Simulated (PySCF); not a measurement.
## Structure from NMR data

An unknown has the formula C4H12O2Si2. Its calculated NMR data are:

1H NMR (600 MHz, computed): δ 6.98 (m, 1H), 6.35 (m, 1H), 6.17 (m, 1H), 5.55 (m, 1H), 5.12 (m, 1H), 5.10 (m, 1H), 3.69 (s, 3H), 3.62 (s, 3H).

13C{1H} NMR (computed): δ 143.8 (CH), 140.7 (CH2), 56.3 (CH3), 54.5 (CH3).

All values are calculated (PySCF 2.14): shielding tensors at PBE0/pcSseg-1 (GIAO), GFN2-xTB structure. Averaged over atoms made equivalent by symmetry, fast rotation or ring inversion, no solvent model, relativity neglected, one conformer.

Scale: 1H and 13C against TMS (reference shieldings calculated alike).

Question: Which candidate is it?
A. C=C[Si@H](OC)[SiH2]OC
B. CCC(=O)CO[SiH2][SiH3]
C. [SiH3]O[C@H]1COCC[SiH2]1
D. [SiH3]C[SiH]1OCCCO1
E. CC(C)C(=O)O[SiH2][SiH3]

Answer: A. 

- The formula gives 1 degree of unsaturation (no ring in the answer).
- 4 carbon signals for 4 carbons: no two carbons are equivalent.
- Carbon types of the structure: 1 × CH, 1 × CH2, 2 × CH3, leaving 3 H on heteroatoms.
- δC 143.8: alkene CH; the olefinic region.
- δC 140.7: terminal =CH2 carbon; an sp2 carbon of a C=C bond.
- δC 56.3, 54.5: methyl carbon bonded to O; the inductive effect lowers its shielding.
- δH 6.98: hydrogen on an alkene CH; olefinic region.
- δH 3.69, 3.62: hydrogen on a methyl carbon bonded to O; its carbon carries O, which withdraws density.

The others: CC(C)C(=O)O[SiH2][SiH3] would give 3 carbon signals, not 4; [SiH3]C[SiH]1OCCCO1 would give 3 carbon signals, not 4; CCC(=O)CO[SiH2][SiH3] would give 5 signals for carbon-bound and other non-exchanging H, not 8; [SiH3]O[C@H]1COCC[SiH2]1 would give 10 signals for carbon-bound and other non-exchanging H, not 8.

Shifts are as computed. Against solution values, carbons near 30 ppm lie about +3 ppm off and those near 130 ppm about +5 ppm. Of 1211 compounds with measured shifts, 218 miss one by over three times the rms of a fit or turn the order of signals round; such compounds aren't used in these exercises. Multiplicities follow the n + 1 count of equivalent neighbours, as no J values were calculated; m marks all less simple cases, F and P coupling included.

Run times: 5 timed runs behind this (PBE0/pcSseg-1 NMR shielding; inputs of 20 atoms) took 49 s to 2 min of wall time each (median 61 s), on one thread of various Arm Neoverse and Intel Xeon processors. The hosts were shared, so the times are rough.
